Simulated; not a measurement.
Consider the substitution at a C–C bond: `COC(C)(OC)OC` + CH₃OH → `COC(OC)(OC)OC` + CH₄.

Gas-phase electronic energies from the program, PBE0-D4/def2-TZVP geometries. CCSD(T)/CBS is the MP2 limit (def2-TZVPP, def2-QZVPP) plus CCSD(T) − MP2 in def2-TZVPP, frozen cores. This one scheme is used for every species. Functionals use def2-TZVPP. Each species was taken in one conformer, which may not be the lowest.

(1) Is it downhill or uphill in electronic energy at CCSD(T)/CBS, and by how much? (Best estimate.)

(2) What do these levels give: LDA (SPW92), r2SCAN-D4, r2SCANh-D4, CAM-B3LYP-D4, ωB97X-V, PBE0, BHLYP, RPA@PBE/def2-TZVPP, CCSD(T)/def2-TZVPP, MP2/def2-QZVPP, HF/CBS(def2), MP2/CBS(def2)? (Estimate.)

Largest T1 diagnostic among the species: 0.011.

Results:

(1) The calculation gave: Downhill: ΔE = -27.0 kJ/mol.

(2) Computed: LDA (SPW92) -35.6, r2SCAN-D4 -36.6, r2SCANh-D4 -36.3, CAM-B3LYP-D4 -36.4, ωB97X-V -34.9, PBE0 -29.0, BHLYP -34.4, RPA@PBE/def2-TZVPP -30.9, CCSD(T)/def2-TZVPP -32.0, MP2/def2-QZVPP -26.0, HF/CBS(def2) -38.2, MP2/CBS(def2) -24.3 kJ/mol.

At CCSD(T), def2-SVP lies −22.7 kJ/mol from the extrapolated value and def2-TZVPP −5.0 kJ/mol. Leaving LDA and LC-ωPBE aside and taking each functional with its dispersion term where it has one, the values, not all of them listed here, spread over 9.7 kJ/mol, from B97M-V to revPBE-D4. LDA lies −8.0 kJ/mol from PBE without D4. In def2-TZVPP, CCSD(T) changes the Hartree–Fock value by +7.5 kJ/mol (the triples alone add −0.8 kJ/mol) and MP2 changes it by +10.2 kJ/mol.

Wall-clock times of runs on species here (5 to 21 atoms): CCSD(T)/def2-SVP single point (4 runs), 0.2 to 4.3 s each on 2 to 4 threads, plus one NVIDIA H100 GPU for 2 of the runs; CCSD(T)/def2-QZVPP single point (2 runs), 4.8 to 87 s each on 2 threads. The processor was AMD EPYC 7R13 (where recorded). Some hosts and some GPUs were shared, and the program was a development build.
